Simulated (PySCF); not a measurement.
Finite-field polarisability of C⁺ (carbon, charge +1)

[He] 2s2 2p1, 2P determinant. Calculation: PySCF 2.14, in dyall-av3z (15s9p3d2f, 71 functions); no relativity, point nucleus. Frozen: 1s2. Energy changes in a uniform field (μhartree):

```csv
axis,F (au),HF,MP2,CCSD,CCSD(T)
x,0.0056,-100.053,-89.009,-88.703,-88.738
x,0.0112,-400.196,-356.253,-354.881,-355.016
y,0.0057,-99.923,-94.473,-91.322,-91.303
y,0.0114,-399.753,-377.987,-365.398,-365.323
```

By symmetry the remaining axis equals x.

Derive α along x at CCSD(T) from the two fields.

With ΔE = −αF²/2 − γF⁴/24, α = −(16 ΔE(F) − ΔE(2F))/(6F²) = 5.659 bohr³.

And the mean polarisability at each level?

The components xx, yy, zz at CCSD(T) are 5.659, 5.620, 5.659, the third axis being equal by symmetry to one of the two computed. Means: HF 6.304, MP2 5.722, CCSD 5.645, CCSD(T) 5.646 bohr³.
